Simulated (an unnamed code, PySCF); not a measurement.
H2Si, charge +1, doublet, at a GFN2-xTB geometry (a state made from the parent by changing its charge; the spin is typed, not shown lowest). Base run: CASSCF(3,5)/cc-pVDZ (PySCF).

PySCF was given this input:
```python
from pyscf import gto, scf, mcscf
import numpy

mol = gto.M(
    atom='''
Si   -0.00188956    0.07393088    0.00321608
H    -1.33266146   -0.55380383    0.02090851
H     1.35911528   -0.48122846   -0.06593367
''',
    basis='cc-pvdz',
    charge=1,
    spin=1,
    verbose=4,
)

mf = scf.ROHF(mol)
mf.kernel()
mc = mcscf.CASSCF(mf, 5, 3)
mc.fix_spin_(ss=0.75)
mc.kernel()
occ = numpy.linalg.eigvalsh(mc.fcisolver.make_rdm1(mc.ci, mc.ncas, mc.nelecas))[::-1]
ss = mc.fcisolver.spin_square(mc.ci, mc.ncas, mc.nelecas)[0]
print('natural occupations', occ.round(4), ' <S^2>', round(ss, 4))
```

Programs used: unnamed code, PySCF; a row that names a program was run with it.

Each row names what was changed in the base input (with any setting that the change needs).

```json
[
 {"change": "base", "ΔE vs base (kcal/mol)": "0.000", "natural occupations": "1.98 1.00 0.02 0.01 0.00", "<S^2> of the state": "0.75"},
 {"change": "state_average = 2 states", "ΔE vs base (kcal/mol)": "-3.34", "natural occupations": "-", "<S^2> of the state": "-"},
 {"change": "conv_tol = 1e-5", "ΔE vs base (kcal/mol)": "0.001", "natural occupations": "1.98 1.00 0.02 0.01 0.00", "<S^2> of the state": "0.75"},
 {"change": "solver = newton", "ΔE vs base (kcal/mol)": "0.000", "natural occupations": "1.98 1.00 0.02 0.01 0.00", "<S^2> of the state": "0.75"},
 {"change": "orbitals = fixed (CASCI)", "ΔE vs base (kcal/mol)": "5.90", "natural occupations": "1.99 1.00 0.01 0.00 0.00", "<S^2> of the state": "0.75"},
 {"change": "orbitals = fixed (CASCI); correction = SC-NEVPT2", "ΔE vs base (kcal/mol)": "___", "natural occupations": "1.99 1.00 0.01 0.00 0.00", "<S^2> of the state": "0.75"},
 {"change": "active space = 3 electrons, 3 orbitals", "ΔE vs base (kcal/mol)": "___", "natural occupations": "___", "<S^2> of the state": "0.75"},
 {"change": "fix_spin_ = off", "ΔE vs base (kcal/mol)": "0.000", "natural occupations": "1.98 1.00 0.02 0.01 0.00", "<S^2> of the state": "0.75"},
 {"change": "code = unnamed", "ΔE vs base (kcal/mol)": "___", "natural occupations": "-", "<S^2> of the state": "-"},
 {"change": "correction = SC-NEVPT2", "ΔE vs base (kcal/mol)": "-37.71", "natural occupations": "1.98 1.00 0.02 0.01 0.00", "<S^2> of the state": "0.75"},
 {"change": "active space = 7 electrons, 8 orbitals", "ΔE vs base (kcal/mol)": "-17.20", "natural occupations": "2.00 1.97 1.97 1.00 0.03 0.02 0.01 0.01", "<S^2> of the state": "0.75"}
]
```

Q: Fill in the missing entries.

A: 
- orbitals = fixed (CASCI); correction = SC-NEVPT2, ΔE vs base (kcal/mol): -35.63
- active space = 3 electrons, 3 orbitals, ΔE vs base (kcal/mol): 8.96
- active space = 3 electrons, 3 orbitals, natural occupations: 2.00 1.00 0.00
- code = unnamed, ΔE vs base (kcal/mol): -6.77

Active orbitals are taken around the Fermi level unless the row says otherwise; CASSCF can end in different local minima, and two programs can end on different orbitals. State-averaged rows give the lowest state. Here that state lies below the base, so the base run did not reach the lowest CASSCF(3,5) solution; every ΔE is measured from this higher solution.

Open shells are given as the SCF converged; they aren't shown to be the lowest states, and a large step between rows can be another state.
